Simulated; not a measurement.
A set of 12 reactions (ligand exchange), with CCSD(T)/CBS values in kJ/mol:

```json
{"reaction": "`C[SiH2][SiH2]Br` + H₂S → `C[SiH2][SiH2]S` + HBr", "ΔE": "38.6"}
{"reaction": "`[SiH3]OBCl` + `N=C(O)F` → `N=C(F)O[SiH3]` + `OBCl`", "ΔE": "19.6"}
{"reaction": "`O[SiH](O)[SiH2][SiH3]` + `N[SiH2]F` → `O[SiH](O)N[SiH2]F` + `[SiH3][SiH3]`", "ΔE": "-84.5"}
{"reaction": "`CC[Si]N` + H–F → `CC[Si]F` + NH₃", "ΔE": "-48.2"}
{"reaction": "`OB([SiH3])CF` + `[SiH3][AlH][SH]` → `[SiH3][AlH][S][SiH3]` + `OBCF`", "ΔE": "-81.5"}
{"reaction": "`[CH3][Zn][CH2]S` + H₂Te → `[CH3][Zn][TeH]` + CH₃SH", "ΔE": "-147.9"}
{"reaction": "`B[AsH]CO` + `N[SiH](F)F` → `BN[SiH](F)F` + `OC[AsH2]`", "ΔE": "-105.6"}
{"reaction": "`CB(O)[SiH3]` + `N=C1C[SiH2]1` → `[SiH3]/N=C1\\C[SiH2]1` + `CBO`", "ΔE": "-58.0"}
{"reaction": "`[SiH3][CH2][SnH2][Cl]` + HBr → `[SiH3]Br` + `[CH3][SnH2][Cl]`", "ΔE": "-87.8"}
{"reaction": "`[OH][GeH]([F])[S][SiH3]` + `C[CH2][AlH][OH]` → `C[CH2][AlH][O][SiH3]` + `[OH][GeH]([F])[SH]`", "ΔE": "-47.1"}
{"reaction": "`[NH2][AlH][C](=O)O[SiH3]` + `CNC` → `C[N](C)[AlH][NH2]` + `O=CO[SiH3]`", "ΔE": "-82.2"}
{"reaction": "`[CH3][In]([F])[F]` + H₂S → `[F][In]([F])[SH]` + CH₄", "ΔE": "-87.4"}
```

Computed with an electronic-structure code on PBE0-D4/def2-TZVP structures; ΔE is electronic, products minus reactants. CCSD(T)/CBS adds triple-zeta CCSD(T) − MP2 to the extrapolated MP2 energy (def2 sets, frozen cores). This one scheme is used for every species. Functionals use def2-TZVPP. B3LYP here is the variant with VWN-RPA as its local correlation; programs differ in this. def2 core potentials past Kr. For As, Br, Ge, In, Sn, Te outer-core shells are correlated without core-valence functions, which leaves a few kJ/mol of doubt a bond. Scalar relativity is left out up to krypton. One conformer a species, not always the lowest.

Q: Give the mean, mean absolute and largest difference (level minus CCSD(T)/CBS, kJ/mol) for: r2SCAN-D4, B3LYP-D4, ωB97M-V, r2SCAN, PBE0, B3LYP, HF/def2-TZVPP, MP2/def2-TZVPP, CCSD/def2-TZVPP, CCSD(T)/def2-TZVPP, SCS-MP2/def2-QZVPP, HF/CBS(def2), MP2/CBS(def2), CCSD/CBS(def2). (An estimate is asked.)

A: The calculation gave: 
```
             level   mean  mean absolute  largest
         r2SCAN-D4    0.1            2.9     -5.6
          B3LYP-D4   -1.1            3.3     -8.4
           ωB97M-V   -1.0            2.4     -6.7
            r2SCAN    0.1            3.2     -5.6
              PBE0    2.5            4.8     14.7
             B3LYP   -1.7            5.3    -12.4
     HF/def2-TZVPP  -10.8           13.2    -26.4
    MP2/def2-TZVPP   -1.5            3.7     -9.4
   CCSD/def2-TZVPP   -0.5            3.1     -8.4
CCSD(T)/def2-TZVPP    0.7            2.8      9.4
SCS-MP2/def2-QZVPP   -3.3            3.8    -10.1
      HF/CBS(def2)  -11.6           13.9    -29.2
     MP2/CBS(def2)   -2.3            4.4    -11.4
    CCSD/CBS(def2)   -1.2            1.8     -4.3
```

The largest T1 diagnostic in the set is 0.016, for `[F][In]([F])[SH]` (customary mark 0.02).

CCSD(T)/CBS is a level of theory with its own doubt, and the functionals carry their triple-zeta basis error, so these figures describe this set and don't rank the functionals.

Wall times of runs on species here (2 to 14 atoms): PBE0-D4/def2-TZVPP single point (46 runs), 0.15 to 14 s each on 2 to 4 threads, plus one NVIDIA H100 GPU for one of the runs; r2SCAN-D4/def2-TZVPP single point (46 runs), 0.45 to 17 s each on 2 to 4 threads, plus one NVIDIA H100 GPU for one of the runs; CCSD(T)/def2-QZVPP single point (11 runs), 0.75 s to 4.8 min each on 2 to 4 threads, plus one NVIDIA H100 GPU for 2 of the runs; wB97M-V/def2-TZVPP single point (46 runs), 0.55 to 26 s each on 2 to 4 threads, plus one NVIDIA H100 GPU for one of the runs; PBE0-D4/def2-TZVP relaxation (46 runs), 0.6 to 96 s each on 2 to 4 threads, plus one NVIDIA H100 GPU for one of the runs; PBE0-D4/def2-TZVP vibrational analysis (37 runs), 1.2 s to 4.2 min each on 2 to 4 threads. They ran on various AMD EPYC, Arm Neoverse and Intel Xeon processors (where recorded). Some hosts and some GPUs were shared, so the times are rough. The program was a development build.
